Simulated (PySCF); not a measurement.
# Finite-field polarisability of Au⁺ (gold, charge +1)

[Xe] 4f14 5d10, closed-shell 1S. Calculation: PySCF 2.14, in aug-cc-pVTZ-PP with one added diffuse shell each of s, p, d, f, g type with ECP60MDF (7s7p6d4f3g, 113 functions); scalar relativity through the core potential. Frozen: 5s2 5p6. Energy changes in a uniform field (μhartree):

```tsv
axis	F (au)	HF	MP2	CCSD	CCSD(T)
x	0.004	-98.528	-106.053	-103.808	-105.818
x	0.008	-394.253	-424.403	-415.408	-423.466
```

(1) Derive α along x at CCSD(T) from the two fields.

(2) And the mean polarisability at each level?

The same two fields give the second hyperpolarisability, to two digits from the fit; its basis error is larger: HF 1100, MP2 1500, CCSD 1400, CCSD(T) 1500 au.

Results:

(1) With ΔE = −αF²/2 − γF⁴/24, α = −(16 ΔE(F) − ΔE(2F))/(6F²) = 13.23 bohr³.

(2) HF 12.31, MP2 13.25, CCSD 12.97, CCSD(T) 13.23 bohr³.
